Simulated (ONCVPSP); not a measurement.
Logarithmic derivatives: copper (Cu), ONCV

ONCVPSP 4.0.1 input, shortened (lines: element, Z, core and valence counts, functional; n l f; lmax; l rc ep ncon nbas qcut; lloc lpopt rc5 dvloc0; l nproj debl; icmod fcfact rcfact), PBE, scalar-relativistic:

```
  Cu 29.00    3    5        4      upf
    1    0    2.00
    2    0    2.00
    2    1    6.00
    3    0    2.00
    3    1    6.00
    3    2   10.00
    4    0    0.50
    4    1    0.50
    2
    0    0.95    0.00    4    8   11.00
    1    1.35    0.00    3    8   11.90
    2    0.95    0.00    4    9   13.40
    2    5    0.95    0.00
    0    2    3.70
    1    3    3.00
    2    0    0.40
    3    3.00    1.50
```

The phase is arctan(r·R′/R) of the radial function R(r), unwrapped; energies in Ha, scanned from -6 to 5 Ha. A pole is an energy at which the radial function vanishes at the test radius. The pseudo phase is shifted by a multiple of π to meet the all-electron one at the reference energy, and phase errors are pseudo minus all-electron; the curves can meet again beyond the range given. Levels narrower than the energy grid can be missing from the lists of poles.

```json
{"channel": "s", "radius (bohr)": "0.96", "reference energy (Ha)": "-0.20", "poles, all-electron": "-1.57", "poles, pseudo": "-1.57", "unbroken range about the reference energy with phases within 0.05 rad": "the whole range", "phase error 1 Ha above the reference energy (rad)": "+0.000"}
{"channel": "p", "radius (bohr)": "1.37", "reference energy (Ha)": "-0.05", "poles, all-electron": "-2.27", "poles, pseudo": "-2.27", "unbroken range about the reference energy with phases within 0.05 rad": "the whole range", "phase error 1 Ha above the reference energy (rad)": "+0.000"}
{"channel": "d", "radius (bohr)": "0.96", "reference energy (Ha)": "-0.23", "poles, all-electron": "2.34", "poles, pseudo": "2.63", "unbroken range about the reference energy with phases within 0.05 rad": "below 3.6", "phase error 1 Ha above the reference energy (rad)": "+0.007"}
```

Note: ghosts flagged at negative energy: s at -216.2 eV; no localised positive-energy state flagged. A true bound ghost makes a file unfit for plane-wave use.

Phases in the s channel:

| E (Ha) | all-electron | pseudo |
| --- | --- | --- |
| -5.96 | -0.454 | -0.437 |
| -5.68 | -0.652 | -0.644 |
| -5.40 | -0.820 | -0.817 |
| -5.12 | -0.958 | -0.956 |
| -4.84 | -1.068 | -1.068 |
| -4.56 | -1.158 | -1.158 |
| -4.28 | -1.231 | -1.231 |
| -4.00 | -1.292 | -1.292 |
| -3.72 | -1.343 | -1.343 |
| -3.44 | -1.386 | -1.386 |
| -3.16 | -1.423 | -1.423 |
| -2.88 | -1.456 | -1.456 |
| -2.60 | -1.485 | -1.485 |
| -2.32 | -1.512 | -1.511 |
| -2.04 | -1.535 | -1.535 |
| -1.76 | -1.557 | -1.557 |
| -1.48 | -1.577 | -1.577 |
| -1.20 | -1.596 | -1.596 |
| -0.92 | -1.613 | -1.613 |
| -0.64 | -1.630 | -1.630 |
| -0.36 | -1.647 | -1.647 |
| -0.08 | -1.662 | -1.662 |
| 0.20 | -1.678 | -1.678 |
| 0.48 | -1.693 | -1.693 |
| 0.76 | -1.708 | -1.708 |
| 1.04 | -1.723 | -1.723 |
| 1.32 | -1.738 | -1.738 |
| 1.60 | -1.754 | -1.753 |
| 1.88 | -1.769 | -1.768 |
| 2.16 | -1.786 | -1.784 |
| 2.44 | -1.802 | -1.801 |
| 2.72 | -1.820 | -1.818 |
| 3.00 | -1.839 | -1.836 |
| 3.28 | -1.859 | -1.855 |
| 3.56 | -1.880 | -1.875 |
| 3.84 | -1.903 | -1.896 |
| 4.12 | -1.927 | -1.919 |
| 4.40 | -1.954 | -1.944 |
| 4.68 | -1.984 | -1.970 |
| 4.96 | -2.017 | -2.000 |

Cost: the ONCVPSP run behind this took 5.5 s on one thread (processor not recorded).
